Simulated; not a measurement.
Results of a calculation; reference values are marked as such.
Lv, configuration [Rn] 5f14 6d9 7s2 7p4 7d1 (a chosen configuration; the ground configuration is not known).

Code: a radial shooting solver on a logarithmic mesh with Libxc functionals. Model: scalar-relativistic Kohn-Sham, BP86, spin-polarised, spherical densities, point nucleus; open shells are filled with parallel spins first (spin-orbit coupling, left out, can overturn this in heavy ions).

Energy parts (eV):
total: -1412550.54
kinetic: 1997385.69
electron-nucleus: -3882046.29
Hartree: 492213.27
exchange-correlation: -20103.20

Orbitals (lengths in bohr, moments of r in powers of bohr; r(90%) holds 90 % of the orbital's charge):
orbital  occ.  eigenvalue (eV)      <r^2>       <r>  r(90%)      <r^4>
1s up       1        -214673.2  0.0001203  0.008997  0.0174  4.719e-08
1s down     1        -214673.1  0.0001203  0.008997  0.0174  4.719e-08
2s up       1        -44582.39   0.001745   0.03798  0.0605  5.590e-06
2s down     1        -44582.33   0.001745   0.03798  0.0605  5.590e-06
2p up       3        -32113.38   0.001944   0.03967  0.0654  7.703e-06
2p down     3        -32113.30   0.001944   0.03967  0.0654  7.703e-06
3s up       1        -12054.73    0.01152   0.09999   0.148  0.0002029
3s down     1        -12054.69    0.01152   0.09999   0.148  0.0002029
3p up       3        -8756.005    0.01456    0.1118   0.168  0.0003328
3p down     3        -8755.964    0.01456    0.1118   0.168  0.0003328
3d up       5        -6991.193    0.01255    0.1037   0.160  0.0002728
3d down     5        -6991.136    0.01255    0.1037   0.160  0.0002728
4s up       1        -3520.873    0.05151    0.2135   0.305   0.003781
4s down     1        -3520.801    0.05151    0.2135   0.305   0.003781
4p up       3        -2459.919    0.06801    0.2447   0.352   0.006669
4p down     3        -2459.855    0.06801    0.2447   0.352   0.006669
4d up       5        -1789.747    0.07355    0.2531   0.372   0.008147
4d down     5        -1789.674    0.07355    0.2531   0.372   0.008147
4f up       7        -1186.768    0.06586    0.2393   0.363   0.007233
4f down     7        -1186.697    0.06586    0.2393   0.363   0.007232
5s up       1        -961.0324     0.1961    0.4188   0.588    0.05317
5s down     1        -960.8825     0.1961    0.4188   0.588    0.05317
5p up       3        -605.9309     0.2724    0.4929   0.696     0.1038
5p down     3        -605.7972     0.2724    0.4929   0.696     0.1038
5d up       5        -358.2856     0.3460    0.5531   0.794     0.1736
5d down     5        -358.1459     0.3459    0.5530   0.794     0.1734
6s up       1        -203.1473     0.7742    0.8343    1.17     0.8295
6s down     1        -202.7355     0.7730    0.8336    1.17     0.8267
5f up       7        -134.2520     0.4729    0.6400   0.954     0.3594
5f down     7        -134.0454     0.4721    0.6395   0.953     0.3579
6p up       3        -102.6285      1.222     1.047    1.48      2.119
6p down     3        -101.9618      1.219     1.045    1.48      2.107
6d up       5         -33.8975      2.166     1.382    2.02      7.269
6d down     4         -32.9907      2.148     1.377    2.01      7.125
7s up       1         -28.3505      3.969     1.885    2.69      22.85
7s down     1         -27.1616      3.934     1.877    2.67      22.48
7p up       3          -9.6453      8.574     2.755    4.02      114.0
7p down     1          -8.2833      8.814     2.785    4.10      123.6
7d up       1          -0.8129      58.33     6.964    11.2       6483

The highest occupied level is 7d up at -0.813 eV. Summed over all electrons, <r^2> = 143.6 bohr^2, which gives a Langevin (diamagnetic) susceptibility term of -114 x 10^-6 cm^3/mol. Spin moment in Bohr magnetons: 4.

The calculation behind this needed 0.48 s of wall time on one thread (processor not recorded).
